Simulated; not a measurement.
**Cost against result**

Saddle point of C₂H₇AlO₂, closed shell (C₂H₇AlO₂ ([CH3][O][Al]([CH3])[OH]) → AlHO ([OH][Al]) + CH₂O ([CH2][O]) + CH₄; bonds formed: C2–H5; bonds broken: Al1–C2, Al1–O3, C4–H5), PBE0-D4/def2-TZVP structure:

```tsv
atom	x (Å)	y (Å)	z (Å)
Al1	-0.6212	0.6271	1.2255
C2	1.5063	-0.8478	0.1301
O3	-1.2161	0.6094	-0.4510
C4	-0.5490	0.0072	-1.4194
H5	0.5368	-0.4673	-0.6788
O6	-1.6145	1.4496	2.3382
H7	1.9865	-1.3297	-0.7262
H8	1.2950	-1.5938	0.8885
H9	2.1649	-0.0829	0.5251
H10	-0.9850	-0.9177	-1.8067
H11	-0.0647	0.6582	-2.1522
H12	-2.4389	1.8874	2.1269
```

Barriers are electronic and count from the start structure reached by relaxing down the imaginary mode.

Basis: as named in each row; cores frozen in the correlated methods. B3LYP uses VWN-RPA correlation. Extrapolation: Hartree–Fock as exp(−7.88 √X), correlation as X^−2.97.

Times are rough, for one single point on 8 threads of a shared host (Arm Neoverse V1).

The estimate by CCSD(T) at an estimated basis limit (MP2 extrapolated from triple and quadruple zeta, plus CCSD(T) − MP2 in triple zeta) is 404.0 kJ/mol.

| method | basis | time (s) | barrier (kJ/mol) | method less estimate |
| --- | --- | --- | --- | --- |
| HF | STO-3G | under 1 | 669.1 | 265.2 |
| PBE-D4 | STO-3G | under 1 | 397.9 | -6.0 |
| SPW92 | def2-SVP | under 1 | 318.0 | -86.0 |
| B3LYP-D4 | 6-31G | under 1 | 361.9 | -42.1 |
| PBE-D4 | def2-SVP | under 1 | 325.6 | -78.3 |
| PBE0-D4 | def2-SVP | under 1 | 382.4 | -21.6 |
| SPW92 | def2-TZVPP | under 1 | 323.6 | -80.3 |
| PBE-D4 | def2-TZVPP | 1 | 331.4 | -72.6 |
| BLYP-D4 | def2-TZVPP | 1 | 336.0 | -67.9 |
| BHLYP-D4 | def2-TZVPP | 2 | 445.3 | 41.3 |
| B3LYP-D4 | def2-TZVPP | 2 | 381.4 | -22.5 |
| PBE0-D4 | def2-TZVPP | 2 | 386.2 | -17.8 |
| CAM-B3LYP-D4 | def2-TZVPP | 2 | 421.4 | 17.5 |
| wB97M-V | def2-SVP | 2 | 418.9 | 15.0 |
| r2SCAN-D4 | def2-TZVPP | 3 | 375.0 | -29.0 |
| r2SCAN0-D4 | def2-TZVPP | 3 | 413.1 | 9.2 |
| PBE-QIDH | def2-TZVPP | 3 | 421.4 | 17.5 |
| B2PLYP | def2-TZVPP | 4 | 396.2 | -7.7 |
| CCSD(T) | def2-SVP | 4 | 400.0 | -4.0 |
| wB97X-V | def2-TZVPP | 4 | 439.5 | 35.6 |
| RPA on PBE | def2-TZVPP | 4 | 386.4 | -17.6 |
| wB97M-V | def2-TZVPP | 5 | 421.1 | 17.1 |
| B97M-V | def2-TZVPP | 6 | 387.4 | -16.5 |
| MP2 | def2-QZVPP | 24 | 404.5 | 0.6 |
| CCSD(T) | def2-TZVPP | 110 | 401.4 | -2.6 |

All methods are single points on the PBE0-D4 structures.

No T1 diagnostic of these runs exceeds 0.021. The restricted Hartree–Fock reference is unstable towards an unrestricted one at one or more of these structures. A large double-excitation amplitude points to some diradical character; no triplet was computed.

Labels in which every atom is bracketed show which atoms are joined, not bond orders.
